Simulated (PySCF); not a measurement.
A set of runs on `C1[C@H](C[C@@H]1[SiH3])Cl`; the geometry of each is named by its level. Settings lines and outputs come from a driver script.

Compound: C4H9ClSi.
Atom-mapped SMILES: `[SiH3:1][C@H:2]1[CH2:3][C@H:4]([Cl:5])[CH2:6]1` (hydrogens: H7, H8, H9 on Si1; H10 on C2; H11, H12 on C3; H13 on C4; H14, H15 on C6)

Step 1: PBE0-D3(BJ)/def2-SVP geometry optimisation, gas phase (PySCF 2.14.0) (from the GFN2-xTB geometry)
```json
{"job": {"xc": "PBE0", "basis": "def2-SVP", "d3": "d3bj", "grid": 1, "kind": "geom"}, "charge": 0, "multiplicity": 1}
```
```
step   0  E = -906.70124736  max force = 0.016894
step   1  E = -906.70382132  max force = 0.002694
step   2  E = -906.70390184  max force = 0.001022
step   3  E = -906.70394112  max force = 0.000698
step   4  E = -906.70399712  max force = 0.001352
step   5  E = -906.70405665  max force = 0.001363
step   6  E = -906.70408376  max force = 0.000787
step   7  E = -906.70408894  max force = 0.000182
optimisation converged
```

Final energy -906.70409 Eh after 7 steps; dipole 1.43 D. Energies in Eh; «max force» is the largest Cartesian gradient component in Eh/bohr.

The run took about 2.4 min of CPU time (one thread, shared machine).

Step 2: TDDFT CAM-B3LYP/def2-SVPD, vertical, gas phase, core orbitals frozen in the response (PySCF 2.14.0, density-fitted response routines) (on the PBE0-D3(BJ)/def2-SVP geometry)
```json
{"job": {"kind": "uv", "xc": "CAM-B3LYP", "basis": "def2-SVPD", "dynamic": true, "nstates": 6, "ntriplets": 0}, "charge": 0, "multiplicity": 1}
```
```
...
Static polarisability (au): isotropic 87.577, principal 75.439 79.401 107.891
Singlet excitations
state   eV       nm        f      main configurations
  1   7.3253    169.3   0.00200   H->L+1 0.35, H->L 0.27, H->L+5 0.16
  2   7.3906    167.8   0.00027   H-1->L+1 0.37, H-1->L 0.26, H-1->L+5 0.19
  3   7.9097    156.7   0.00791   H-2->L 0.59, H->L 0.23
  4   8.0960    153.1   0.03150   H->L+1 0.23, H-2->L 0.22, H->L 0.20
  5   8.2301    150.6   0.04604   H-1->L 0.31, H-1->L+1 0.26, H-1->L+5 0.16
  6   8.4273    147.1   0.01494   H->L+5 0.28, H->L+3 0.20, H-4->L 0.12
```

HOMO -9.60 eV, LUMO 0.99 eV; lowest singlet 7.33 eV; mean polarisability 87.6 au.

Rough CPU time on one thread of a shared machine: about 90 s.

Step 3: core-valence-separated TDA BHandHLYP/aug-pcX-1 H:pcseg-1 Si:def2-SVPD Cl:def2-SVPD, K edges, non-relativistic, gas phase (PySCF 2.14.0, density-fitted response routines) (on the PBE0-D3(BJ)/def2-SVP geometry)
```json
{"job": {"kind": "xas", "xc": "BHandHLYP", "basis": {"default": "aug-pcX-1", "H": "pcseg-1", "Si": "def2-SVPD", "Cl": "def2-SVPD"}}, "charge": 0, "multiplicity": 1}
```
```
...
C K edge
   eV          f      from atoms
  285.249   0.06654   C3
  285.586   0.01251   C1
  285.926   0.01621   C5 C2
  285.927   0.01545   C2 C5
  286.118   0.01275   C2 C5
  286.119   0.02117   C5 C2
  286.158   0.03424   C1
  286.422   0.01819   C1
  286.460   0.03773   C5
  286.462   0.01084   C2
  286.756   0.00421   C1
  287.014   0.00276   C1
  287.075   0.00405   C2 C5
  287.076   0.00149   C5 C2
  287.164   0.00723   C1
  287.331   0.02106   C3
  287.474   0.00914   C5
  287.476   0.00634   C2
  287.497   0.00159   C1
  287.618   0.00796   C1
```

Lowest C 1s excitation 285.2 eV; the energies are raw, with no shift to experiment and no relativistic term. The log counts atoms from 0, this text from 1.

Cost: about 50 s of CPU time on one thread; the machine was shared, so the figure is rough.

Geometry of the electronic-property runs (PBE0-D3(BJ)/def2-SVP):
```
atom  x, y, z in Å
Si1   -1.0513   -0.0607    0.1697
C2     0.5900    0.8477   -0.0313
C3     1.6730    0.4948    1.0244
C4     2.2853   -0.4572   -0.0059
Cl5    4.0610   -0.5377   -0.1139
C6     1.5333    0.2715   -1.1221
H7    -0.8096   -1.5320    0.3107
H8    -1.9194    0.1640   -1.0270
H9    -1.7666    0.4206    1.3916
H10    0.3744    1.9238   -0.1291
H11    2.3434    1.3460    1.2134
H12    1.3676    0.0631    1.9901
H13    1.9341   -1.4899    0.1243
H14    1.1124   -0.3448   -1.9316
H15    2.1625    1.0568   -1.5661
```

One conformer stands for the species.
